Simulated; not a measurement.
The numbers below are computed, except where a source is named.
Question: Coherent X-ray form factor from a spherical all-electron density. Code: a radial shooting solver on a logarithmic mesh with Libxc functionals. Model: scalar-relativistic Kohn-Sham, LDA (Slater exchange, VWN5 correlation), spin-polarised, spherical densities, finite nucleus; Fermi nuclear charge, rms radius of each element as measured or else 0.836 A^(1/3) + 0.57 fm.

sin(theta)/lambda (1/angstrom),f0 (electrons)
0.05,45.947
0.1,45.790
0.15,45.530
0.2,45.170
0.25,44.713
0.3,44.165
0.4,42.817
0.5,41.180
0.6,39.316
0.8,35.173
1,30.907
1.25,26.020
1.5,22.044
2,16.919

The species is in the configuration that NIST lists as its ground one. Which atom or ion scatters so?

Answer: The radium ion Ra42+, [Kr] 4d10. Extrapolating in s^2 from the first two rows gives f0(0) = 46.0, near the electron count 46; among species with that count, the fall with angle is slower the higher Z, and the table is that of Z = 88; from so few rows the species is fixed only to a neighbour or two.

Timing: the calculation behind this took 0.19 s of wall time on one thread (processor not recorded).
